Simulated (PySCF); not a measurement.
Choosing a molecule for a target property.

Each SMILES stands for a single optimised conformer of the isolated species, non-relativistic unless stated. Electronic properties by PySCF.

The conformers computed, where there is a choice (atom-mapped SMILES and torsion angles):
- `[CH2:1]=[CH:2][P@@:3]1(=[O:4])[CH2:5][C@@H:6]1[CH3:7]`: C1–C2–P3–O4 1°
- `[CH2:1]=[CH:2][C:3](=[O:4])[CH:5]([CH3:6])[CH3:7]`: C1–C2–C3–O4 -3°, C2–C3–C5–C6 78°
- `[CH3:1][C:2]#[C:3][P@H:4](=[O:5])[CH2:6][CH3:7]`: C3–P4–C6–C7 -55°
- `[CH3:1]/[CH:2]=[CH:3]/[CH:4]=[CH:5]\[CH2:6][OH:7]`: C2–C3–C4–C5 -179°, C4–C5–C6–O7 174°, H–O7–C6–C5 -56°
- `[CH3:1][CH2:2][C@@H:3]([CH3:4])[P:5]=[C:6]=[O:7]`: C1–C2–C3–C4 173°, C2–C3–P5–C6 99°
- `[CH2:1]=[N:2][CH2:3][C@@H:4]([F:5])[SiH2:6][F:7]`: C1–N2–C3–C4 -115°, N2–C3–C4–F5 71°, C3–C4–Si6–F7 60°
- `[CH:1]#[C:2][Si:3]([CH3:4])([CH3:5])[NH2:6]`: H–N6–Si3–C2 -69°, H–N6–Si3–C2 69°

Task: Wanted: HOMO–LUMO gap between 4.7 eV and 5.4 eV (B3LYP/def2-SVPD) and lowest singlet excitation below 4 eV (TDDFT B3LYP/def2-SVPD), at GFN2-xTB geometries. Which candidate meets both?
A. `CC[C@@H](C)P=C=O`
B. `C=CC(=O)C(C)C`
C. `CC#C[P@H](=O)CC`
D. `FN(F)F`
E. `C/C=C/C=C\CO`
F. `C([C@]1(C(F)=C1)F)#N`
G. `C1[P@@](=O)([C@H]1C)C=C`

Result: B. Computed values:
```csv
species,HOMO–LUMO gap,lowest singlet excitation
CC[C@@H](C)P=C=O,4.42 eV,2.94 eV
C=CC(=O)C(C)C,5.08 eV,3.57 eV
C/C=C/C=C\CO,5.22 eV,5.28 eV
C1[P@@](=O)([C@H]1C)C=C,5.52 eV,4.87 eV
CC#C[P@H](=O)CC,7.00 eV,5.87 eV
C([C@]1(C(F)=C1)F)#N,7.76 eV,6.55 eV
FN(F)F,10.04 eV,8.14 eV
```

Task: Wanted: electronic spatial extent ⟨r²⟩ about the centre of nuclear charge between 400 bohr² and 850 bohr² (B3LYP/def2-SVPD) and static isotropic polarisability below 60 au (B3LYP/def2-SVPD), at GFN2-xTB geometries. Which candidate meets both?
A. `FN(F)F`
B. `CC[C@@H](C)P=C=O`
C. `C=NC[C@@H](F)[SiH2]F`
D. `C=C[P@@]1(=O)C[C@@H]1C`
E. `C(C)(C(=O)C=C)C`
F. `N#C[C@]1(F)C=C1F`
G. `C#C[Si](C)(C)N`

Result: F. Computed values:
```
               species  electronic spatial extent ⟨r²⟩ about the centre of nuclear charge  static isotropic polarisability
                FN(F)F                                                          198 bohr²                          18.2 au
      N#C[C@]1(F)C=C1F                                                          669 bohr²                          48.9 au
        C#C[Si](C)(C)N                                                          822 bohr²                          81.0 au
       C(C)(C(=O)C=C)C                                                          882 bohr²                          76.9 au
C=C[P@@]1(=O)C[C@@H]1C                                                          977 bohr²                          87.8 au
      CC[C@@H](C)P=C=O                                                         1043 bohr²                          90.2 au
  C=NC[C@@H](F)[SiH2]F                                                         1179 bohr²                          72.2 au
```

Task: Wanted: smallest rotational constant between 1.6 GHz and 1.8 GHz (GFN2-xTB) and HOMO energy below -7.1 eV (B3LYP/def2-SVPD), at GFN2-xTB geometries. Which candidate meets both?
A. `C=CC(=O)C(C)C`
B. `C/C=C/C=C\CO`
C. `C#C[Si](C)(C)N`
D. `C=C[P@@]1(=O)C[C@@H]1C`
E. `CC#C[P@H](=O)CC`
F. `N#C[C@]1(F)C=C1F`

Result: F. Computed values:
```csv
species,smallest rotational constant,HOMO energy
C/C=C/C=C\CO,0.856 GHz,-6.23 eV
CC#C[P@H](=O)CC,0.963 GHz,-7.43 eV
C=C[P@@]1(=O)C[C@@H]1C,1.364 GHz,-6.69 eV
C=CC(=O)C(C)C,1.485 GHz,-7.03 eV
N#C[C@]1(F)C=C1F,1.743 GHz,-9.12 eV
C#C[Si](C)(C)N,1.892 GHz,-7.18 eV
```

Task: Wanted: dipole moment between 1 D and 2.5 D (B3LYP/def2-SVPD) and lowest triplet excitation (Tamm–Dancoff) above 3.6 eV (TDA B3LYP/def2-SVPD), at GFN2-xTB geometries. Which candidate meets both?
A. `FN(F)F`
B. `CC[C@@H](C)P=C=O`
C. `C=C[P@@]1(=O)C[C@@H]1C`
D. `C(=C)C(=O)C(C)C`
E. `C=NC[C@@H](F)[SiH2]F`
F. `CC#C[P@H](=O)CC`

Result: E. Computed values:
```
               species  dipole moment  lowest triplet excitation (Tamm–Dancoff)
                FN(F)F         0.11 D                                   6.80 eV
  C=NC[C@@H](F)[SiH2]F         1.44 D                                   4.13 eV
      CC[C@@H](C)P=C=O         2.30 D                                   2.59 eV
       C(=C)C(=O)C(C)C         2.77 D                                   3.14 eV
C=C[P@@]1(=O)C[C@@H]1C         3.91 D                                   4.00 eV
       CC#C[P@H](=O)CC         5.04 D                                   5.01 eV
```

Cost: 9 timed runs behind this (TDDFT B3LYP/def2-SVPD; inputs of 4 to 17 atoms) took 10 s to 2 min of wall time each (median 34 s), on one thread of various Arm Neoverse and Intel Xeon processors (where recorded). Some hosts were shared, so the times are rough.
